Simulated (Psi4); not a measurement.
C₇H₇O, charge -1, singlet, at a GFN2-xTB geometry (a state made from the parent by changing its charge) (a gas-phase anion, which may not be bound at this level); MP4/STO-3G (Psi4 1.11).

Psi4 was given this input:
```
memory 2 GB

molecule mol {
-1 1
  C    -2.804405   -0.319831   -0.104871
  C    -1.310307   -0.144215   -0.039032
  C    -0.458425   -1.245443    0.021675
  C     0.905664   -1.104561    0.066585
  C     1.549066    0.174619    0.052742
  O     2.801993    0.314018    0.093732
  C     0.642139    1.279914   -0.010335
  C    -0.720418    1.116519   -0.054534
  H    -3.145997   -1.064904    0.617809
  H    -3.123622   -0.655987   -1.097631
  H    -3.313649    0.620976    0.107676
  H    -0.894682   -2.243621    0.035707
  H     1.538188   -1.985400    0.116111
  H     1.066248    2.279063   -0.021667
  H    -1.362308    1.995718   -0.101247
}

set basis sto-3g
set reference rhf

energy('mp4')
print_variables()
```

Task: Predict the main parts of the log of this Psi4 run.

Result: 
```
   => Loading Basis Set <=

    Name: STO-3G
    Role: ORBITAL
    Keyword: BASIS

         ---------------------------------------------------------
                                   SCF
               by Justin Turney, Rob Parrish, Andy Simmonett
                          and Daniel G. A. Smith
                              RHF Reference
         ---------------------------------------------------------

  ==> Geometry <==

    Molecular point group: c1
    Full point group: C1

    Geometry (in Angstrom), charge = -1, multiplicity = 1:

       Center              X                  Y                   Z               Mass
    ------------   -----------------  -----------------  -----------------  -----------------
         C           -2.889872918759    -0.329586388396    -0.108047725294    12.000000000000
         C           -1.395774918759    -0.153970388396    -0.042208725294    12.000000000000
         C           -0.543892918759    -1.255198388396     0.018498274706    12.000000000000
         C            0.820196081241    -1.114316388396     0.063408274706    12.000000000000
         C            1.463598081241     0.164863611604     0.049565274706    12.000000000000
         O            2.716525081241     0.304262611604     0.090555274706    15.994914619570
         C            0.556671081241     1.270158611604    -0.013511725294    12.000000000000
         C           -0.805885918759     1.106763611604    -0.057710725294    12.000000000000
         H           -3.231464918759    -1.074659388396     0.614632274706     1.007825032230
         H           -3.209089918759    -0.665742388396    -1.100807725294     1.007825032230
         H           -3.399116918759     0.611220611604     0.104499274706     1.007825032230
         H           -0.980149918759    -2.253376388396     0.032530274706     1.007825032230
         H            1.452720081241    -1.995155388396     0.112934274706     1.007825032230
         H            0.980780081241     2.269307611604    -0.024843725294     1.007825032230
         H           -1.447775918759     1.985962611604    -0.104423725294     1.007825032230

  Running in c1 symmetry.

  Rotational constants: A =      0.18711  B =      0.05043  C =      0.04002 [cm^-1]
  Rotational constants: A =   5609.36772  B =   1511.91704  C =   1199.79404 [MHz]
  Nuclear repulsion =  332.270282348571016

  Charge       = -1
  Multiplicity = 1
  Electrons    = 58
  Nalpha       = 29
  Nbeta        = 29

  ==> Algorithm <==

  SCF Algorithm Type is PK.
  DIIS enabled.
  MOM disabled.
  Fractional occupation disabled.
  Guess Type is SAD.
  Energy threshold   = 1.00e-08
  Density threshold  = 1.00e-08
  Integral threshold = 1.00e-12

  ==> Primary Basis <==

  Basis Set: STO-3G
    Blend: STO-3G
    Number of shells: 31
    Number of basis functions: 47
    Number of Cartesian functions: 47
    Spherical Harmonics?: true
    Max angular momentum: 1

  ==> Integral Setup <==

  Using in-core PK algorithm.
   Calculation information:
      Number of atoms:                  15
      Number of AO shells:              31
      Number of primitives:             93
      Number of atomic orbitals:        47
      Number of basis functions:        47

      Integral cutoff                 1.00e-12
      Number of threads:                 1

  Performing in-core PK
  Using 1273512 doubles for integral storage.
  We computed 108621 shell quartets total.
  Whereas there are 123256 unique shell quartets.

  ==> DiskJK: Disk-Based J/K Matrices <==

    J tasked:                  Yes
    K tasked:                  Yes
    wK tasked:                  No
    Schwarz Cutoff:          1E-12

  Minimum eigenvalue in the overlap matrix is 1.7192698906E-01.
  Reciprocal condition number of the overlap matrix is 6.7804338724E-02.
    Using symmetric orthogonalization.

  ==> Pre-Iterations <==

  SCF Guess: Superposition of Atomic Densities via on-the-fly atomic UHF (no occupation information).

   -------------------------
    Irrep   Nso     Nmo
   -------------------------
     A         47      47
   -------------------------
    Total      47      47
   -------------------------

  ==> Iterations <==

                        Total Energy        Delta E     RMS |[F,P]|

   @RHF iter SAD:  -334.37808898303342   -3.34378e+02   0.00000e+00
   @RHF iter   1:  -339.42595861362531   -5.04787e+00   8.40628e-03 DIIS/ADIIS
   @RHF iter   2:  -339.52653020726416   -1.00572e-01   5.54065e-03 DIIS/ADIIS
   @RHF iter   3:  -339.56758891455200   -4.10587e-02   7.41300e-04 DIIS/ADIIS
   @RHF iter   4:  -339.56924502122922   -1.65611e-03   2.45150e-04 DIIS/ADIIS
   @RHF iter   5:  -339.56946946721393   -2.24446e-04   1.05578e-04 DIIS/ADIIS
   @RHF iter   6:  -339.56952120390179   -5.17367e-05   4.95367e-05 DIIS
   @RHF iter   7:  -339.56953069542215   -9.49152e-06   1.50134e-05 DIIS
   @RHF iter   8:  -339.56953160203551   -9.06613e-07   4.53713e-06 DIIS
   @RHF iter   9:  -339.56953166100845   -5.89729e-08   1.38113e-06 DIIS
   @RHF iter  10:  -339.56953166640125   -5.39279e-09   4.76501e-07 DIIS
   @RHF iter  11:  -339.56953166712077   -7.19524e-10   1.10000e-07 DIIS
   @RHF iter  12:  -339.56953166716676   -4.59863e-11   2.85280e-08 DIIS
   @RHF iter  13:  -339.56953166716693   -1.70530e-13   8.11890e-09 DIIS
  Energy and wave function converged.

  ==> Post-Iterations <==

    Orbital Energies [Eh]
    ---------------------

    Doubly Occupied:

       1A    -19.843106     2A    -10.878289     3A    -10.827441
       4A    -10.812645     5A    -10.812451     6A    -10.771084
       7A    -10.750628     8A    -10.748570     9A     -0.985400
      10A     -0.866090    11A     -0.770169    12A     -0.738115
      13A     -0.649965    14A     -0.553277    15A     -0.513140
      16A     -0.399120    17A     -0.389746    18A     -0.381384
      19A     -0.361263    20A     -0.318366    21A     -0.312116
      22A     -0.257587    23A     -0.250393    24A     -0.215081
      25A     -0.182915    26A     -0.135148    27A     -0.081036
      28A     -0.017463    29A      0.078393

    Virtual:

      30A      0.495355    31A      0.531367    32A      0.734422
      33A      0.784048    34A      0.812288    35A      0.874462
      36A      0.885511    37A      0.889994    38A      0.914073
      39A      0.928394    40A      0.979410    41A      0.986903
      42A      1.105497    43A      1.139309    44A      1.151495
      45A      1.219448    46A      1.337390    47A      1.412563

    Final Occupation by Irrep:
              A
    DOCC [    29 ]
    NA   [    29 ]
    NB   [    29 ]

  @RHF Final Energy:  -339.56953166716693

   => Energetics <=

    Nuclear Repulsion Energy =            332.2702823485710155
    One-Electron Energy =               -1136.1924373300012121
    Two-Electron Energy =                 464.3526233142632123
    Total Energy =                       -339.5695316671669275

Computation Completed

Properties will be evaluated at   0.000000,   0.000000,   0.000000 [a0]

Properties computed using the SCF density matrix

 Multipole Moments:

 ------------------------------------------------------------------------------------
     Multipole            Electronic (a.u.)      Nuclear  (a.u.)        Total (a.u.)
 ------------------------------------------------------------------------------------

 L = 1.  Multiply by 2.5417464519 to convert [e a0] to [Debye]
 Dipole X            :          7.3615080           -9.2061133           -1.8446053
 Dipole Y            :          0.8403039           -1.0507938           -0.2104899
 Dipole Z            :          0.2812924           -0.3421904           -0.0608980
 Magnitude           :                                                    1.8575746

 ------------------------------------------------------------------------------------

 MINTS: Wrapper to libmints.
   by Justin Turney

   Calculation information:
      Number of threads:                 1
      Number of atoms:                  15
      Number of AO shells:              31
      Number of SO shells:              31
      Number of primitives:             93
      Number of atomic orbitals:        47
      Number of basis functions:        47

      Number of irreps:                  1
      Integral cutoff                 1.00e-12
      Number of functions per irrep: [  47 ]

 OEINTS: Overlap, kinetic, potential, dipole, and quadrupole integrals
         stored in file 35.

      Computed 588768 non-zero two-electron integrals.
        Stored in file 33.

        ==> Transform all two-electron integrals <==

	Presorting SO-basis two-electron integrals.
	Sorting File: SO Ints (nn|nn) nbuckets = 1
	Constructing frozen core operators
	Starting first half-transformation.
	Sorting half-transformed integrals.
	First half integral transformation complete.
	Starting second half-transformation.
	Two-electron integral transformation complete.

Traceback (most recent call last):
  File "psi4", line 375, in <module>
  File "<string>", line 36, in <module>
  File "site-packages/psi4/driver/driver.py", line 533, in energy
  File "site-packages/psi4/driver/procrouting/proc.py", line 1143, in select_mp4
  File "site-packages/psi4/driver/procrouting/proc.py", line 5712, in run_fnocc

RuntimeError:
Fatal Error: ndocc must be less than nvirt
The most recent 5 function calls were:

psi::PsiException::PsiException(std::__cxx11::basic_string<char, std::char_traits<char>, std::allocator<char> >, char const*, int)

Printing out the relevant lines from the Psithon --> Python processed input file:
      H    -1.362308    1.995718   -0.101247
    ""","mol")
    core.IO.set_default_namespace("mol")
    core.set_global_option("BASIS", "sto-3g")
    core.set_global_option("REFERENCE", "rhf")
--> energy('mp4')
    print_variables()

!----------------------------------------------------------------------------------!
!                                                                                  !
! Fatal Error: ndocc must be less than nvirt                                       !
! The most recent 5 function calls were:                                           !
! psi::PsiException::PsiException(std::__cxx11::basic_string<char,                 !
!     std::char_traits<char>, std::allocator<char> >, char const*, int)            !
!                                                                                  !
!----------------------------------------------------------------------------------!
```

The run crashed.
